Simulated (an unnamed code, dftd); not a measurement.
System: CH3BF2O, charge 0, singlet. CH3BF2O (difluoro(methoxy)borane, SMILES COB(F)F).
B3LYP-D3(BJ)/def2-TZVP minimum from the unnamed code:
```xyz
8

B     -0.0623     0.0359     0.5277
F     -0.4980    -0.4455     1.6836
F      0.5645     1.2133     0.5441
O     -0.2650    -0.6674    -0.5940
C      0.1690    -0.2274    -1.8818
H      0.8479    -0.9757    -2.2889
H     -0.7039    -0.1463    -2.5285
H      0.6754     0.7360    -1.8270
```

Property: enthalpy of formation at 298 K (by atomisation, with harmonic B3LYP-D3(BJ) thermal terms and the atoms' measured values of the G2/97 table; no spin-orbit terms), in kcal/mol. UHF or UKS for unpaired electrons; spin-orbit terms are left out. Correlated methods leave the cores frozen. Rows without X2C or -DK are non-relativistic. CBS(X,Y): correlation extrapolated as X^-3, Hartree-Fock from the larger set. A bracket is a step between two methods taken in the basis named. Functionals run without relativity, which enters their misses. Double hybrids freeze cores in their MP2 part. '+ core + X2C': CCSD(T) terms for core correlation (cc-pwCVTZ) and scalar relativity (cc-pVTZ-DK). For partners of very few electrons the exact lower level stands in for a higher one.

| level | program | enthalpy of formation at 298 K (kcal/mol) | difference against the last row |
|---|---|---|---|
| HF/cc-pVTZ | unnamed code | -43.2 | 211.8 |
| PBE-D4/def2-TZVPD | unnamed code + dftd4 | -271.3 | -16.3 |
| B3LYP-D3(BJ)/def2-TZVPD | unnamed code + dftd3 | -249.5 | 5.5 |
| PBE0-D4/def2-TZVPD | unnamed code + dftd4 | -250.8 | 4.2 |
| CAM-B3LYP/def2-TZVPD | unnamed code | -255.9 | -0.9 |
| B2GP-PLYP/def2-TZVPD | unnamed code | -243.8 | 11.2 |
| CCSD(T)/CBS(cc-pVTZ,cc-pVQZ) + core + X2C | unnamed code | -254.3 | 0.7 |
| CCSDT(Q)/cc-pVDZ | unnamed code | -187.1 | 67.9 |
| CCSD(T)/CBS(cc-pVTZ,cc-pVQZ) + [CCSDT(Q) - CCSD(T)]/cc-pVDZ + core + X2C | unnamed code | -255.0 | 0.0 |
